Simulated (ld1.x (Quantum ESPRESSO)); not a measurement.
Pseudopotential generation for samarium: PAW, PBE, scalar-relativistic.

ld1.x (Quantum ESPRESSO) 7.5 input, shortened:

```
&input
   title='Sm', zed=62., rel=1, dft='PBE', iswitch=3,
   config='[Xe] 4f6 5d0 6s1 6p1'
 /
 &inputp
   pseudotype=3, lpaw=.true., tm=.true., lloc=-1, rcloc=1.60,
   nlcc=.true., new_core_ps=.true.,
   which_augfun='BESSEL', rmatch_augfun=0.65
 /
8
5S  1  0   2.00   0.00  1.80  2.40  0.0
6S  2  0   1.00   0.00  1.80  2.40  0.0
5P  2  1   6.00   0.00  2.15  2.90  0.0
6P  3  1   1.00   0.00  2.15  2.90  0.0
5D  3  2   0.00   0.00  2.15  2.75  0.0
5D  3  2   0.00   1.65  2.15  2.75  0.0
4F  4  3   6.00   0.00  0.80  1.08  0.0
4F  4  3   0.00   0.80  0.80  1.08  0.0
 &test
   configts(1)='4f6 5s2 5p6 5d0 6s1 6p1'
 /
```

All-electron outer shells of the reference configuration (PBE, scalar-relativistic, ld1.x):

| shell | level (eV) | outermost node (bohr) | outermost maximum (bohr) |
| --- | --- | --- | --- |
| 4p | -248.73 | 0.30 | 0.56 |
| 4d | -130.06 | 0.28 | 0.59 |
| 5s | -44.59 | 0.69 | 1.27 |
| 5p | -24.54 | 0.74 | 1.43 |
| 6s | -4.29 | 1.70 | 3.62 |
| 4f | -3.74 | – | 0.61 |
| 5d | -2.64 | 0.84 | 2.14 |
| 6p | -1.78 | 2.04 | 4.88 |

What the tests gave:

* Configuration tests: test run stopped at test 2 of 7 (negative rho)
* Lowest eigenvalue of the overlap operator: -0.42 (p channel); it is negative, so in a basis up to 400 Ry S is not positive definite and the file is unfit for use

The ghost test of this file was not conclusive. Its overlap operator is not positive definite in a basis up to 400 Ry (lowest eigenvalue p -0.42, d -0.11), so the file is unfit for use: the generalised eigenproblem breaks down once the basis is large enough, and its test numbers describe a broken file.

Generation and tests took about 2.6 s on one core of a shared server CPU.
